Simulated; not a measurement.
Values are calculated unless marked as measured or tabulated.
Nd+, configuration [Kr] 4d10 4f4 5s2 5p5.75 6s1 5f0.25 (fractional occupations, a model configuration). Level of theory: Dirac Kohn-Sham, Wu-Cohen GGA, spin-unpolarised, spherical densities, finite nucleus; open shells fill j = l - 1/2 first; Fermi nuclear charge, rms radius 4.9123 fm (a radial shooting solver on a logarithmic mesh with Libxc functionals).

Radial electron density D(r) = 4 pi r^2 rho(r):

| r (bohr) | D(r) (e/bohr) |
|---|---|
| 0.002738 | 15.93 |
| 0.003239 | 20.29 |
| 0.003831 | 25.56 |
| 0.004532 | 31.78 |
| 0.005361 | 38.93 |
| 0.006393 | 47.22 |
| 0.007562 | 55.57 |
| 0.008946 | 63.81 |
| 0.01058 | 71.22 |
| 0.01252 | 76.98 |
| 0.01481 | 80.31 |
| 0.01752 | 80.78 |
| 0.02072 | 78.60 |
| 0.02471 | 74.71 |
| 0.02923 | 71.60 |
| 0.03458 | 71.54 |
| 0.0409 | 76.25 |
| 0.04838 | 85.46 |
| 0.05724 | 96.17 |
| 0.06771 | 103.4 |
| 0.08009 | 102.8 |
| 0.09551 | 93.66 |
| 0.113 | 82.51 |
| 0.1336 | 77.16 |
| 0.1581 | 81.24 |
| 0.187 | 89.08 |
| 0.2212 | 89.21 |
| 0.2617 | 75.22 |
| 0.3096 | 53.43 |
| 0.3691 | 37.14 |
| 0.4367 | 35.05 |
| 0.5166 | 39.68 |
| 0.6111 | 40.03 |
| 0.7228 | 32.55 |
| 0.8551 | 22.18 |
| 1.011 | 14.59 |
| 1.197 | 10.87 |
| 1.427 | 8.798 |
| 1.688 | 6.686 |
| 1.997 | 4.321 |
| 2.362 | 2.369 |
| 2.794 | 1.198 |
| 3.305 | 0.6564 |
| 3.91 | 0.4119 |
| 4.625 | 0.2508 |
| 5.515 | 0.1248 |
| 6.524 | 0.05745 |
| 7.717 | 0.03125 |
| 9.129 | 0.02688 |
| 10.8 | 0.02849 |
| 12.77 | 0.02165 |
| 15.11 | 0.01199 |
| 17.88 | 0.004824 |
| 21.32 | 0.001175 |
| 25.21 | 0.0001819 |

D(r) has 5 maxima, at r = 0.0166, 0.0728, 0.204, 0.569, 10.7 bohr, and minima at 0.0319, 0.135, 0.413, 8.70 bohr, inside which lie 2.01, 11.18, 29.17, 58.82 electrons.

Timing: the calculation behind this took 0.3 s (wall time) on one thread (processor not recorded).
